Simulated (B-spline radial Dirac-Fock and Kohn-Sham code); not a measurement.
# Ionisation of each subshell: Cf²¹⁺

System: californium as Cf²¹⁺, [Xe] 4f14 5d9; nuclear rms radius 5.8435 fm (A = 251).

Level of theory: relaxed Dirac-Fock hole states (ΔSCF) with Breit and QED corrections and a finite nucleus; an atomic code on a B-spline grid. The model has no electron correlation. Energies are counted from the vacuum level. Subshells whose hole state is unreliable or did not converge are left out.

All terms are in eV, carry their sign (relaxation lowers the binding energy) and add up to the binding energy; ⟨r⟩ is the mean radius of the orbital in the initial state.

| subshell | −ε (Koopmans) | relaxation | Gaunt | retardation | QED | binding energy | ⟨r⟩ (bohr) |
| --- | --- | --- | --- | --- | --- | --- | --- |
| 1s | 136453.4 | -100.62 | -664.74 | 64.75 | -321.66 | 135431.1 | 0.012 |
| 2s | 26703.9 | -56.13 | -83.93 | 6.71 | -55.54 | 26515.0 | 0.051 |
| 2p1/2 | 25799.7 | -62.48 | -140.56 | 12.67 | -6.18 | 25603.1 | 0.041 |
| 2p3/2 | 20528.6 | -55.00 | -85.94 | 21.24 | -7.67 | 20401.2 | 0.052 |
| 3s | 7320.2 | -28.07 | -17.25 | 1.43 | -13.04 | 7263.3 | 0.133 |
| 3p1/2 | 6907.5 | -29.83 | -28.54 | 2.06 | -1.86 | 6849.3 | 0.125 |
| 3p3/2 | 5660.9 | -25.83 | -16.98 | 4.41 | -2.12 | 5620.4 | 0.145 |
| 3d3/2 | 5021.3 | -29.69 | -12.75 | 1.29 | 0.85 | 4981.0 | 0.124 |
| 4s | 2323.1 | -9.53 | -4.27 | 0.37 | -3.57 | 2306.2 | 0.288 |
| 4p1/2 | 2132.2 | -9.77 | -7.08 | 0.50 | -0.43 | 2115.4 | 0.285 |
| 4p3/2 | 1791.2 | -7.90 | -3.85 | 1.12 | -0.53 | 1780.0 | 0.322 |
| 4d3/2 | 1489.7 | -8.28 | -2.38 | 0.21 | 0.25 | 1479.5 | 0.316 |
| 4f5/2 | 1030.6 | -8.83 | -0.22 | -0.08 | 0.24 | 1021.7 | 0.310 |
| 4f7/2 | 1013.8 | -8.55 | 0.21 | -0.07 | 0.18 | 1005.6 | 0.315 |
| 5s | 885.8 | -1.69 | -1.17 | 0.10 | -0.99 | 882.0 | 0.581 |
| 5p1/2 | 803.4 | -1.64 | -1.84 | 0.12 | -0.11 | 799.9 | 0.596 |
| 5p3/2 | 710.6 | -1.22 | -0.98 | 0.31 | -0.13 | ? | 0.660 |
| 5d | 574.4 | -1.03 | -0.38 | 0.06 | 0.05 | 573.1 | 0.719 |

**Question.** Which binding energy belongs in the row of 5p3/2?

**Answer.** 708.5 eV, the sum of the terms in that row (to rounding).

For the deepest level, K (1s), the Breit terms make up -0.443 % of the binding energy, QED -0.238 % and orbital relaxation -0.074 %.

Going to the tabulated ground configuration of the next ion removes an electron from O4,5 (5d), computed at 573.1 eV. NIST lists 566 ± 4 eV as the ionisation energy of this species (theoretical), -7.06 eV from the computed value. Where a p, d or f shell is open in either ion the computed value averages over both j values and all terms, while the table refers to the lowest levels; that difference holds spin-orbit splitting (largest in heavy or highly charged ions), term energies where several electrons share open shells, and correlation, and it can reach 10 % or more.
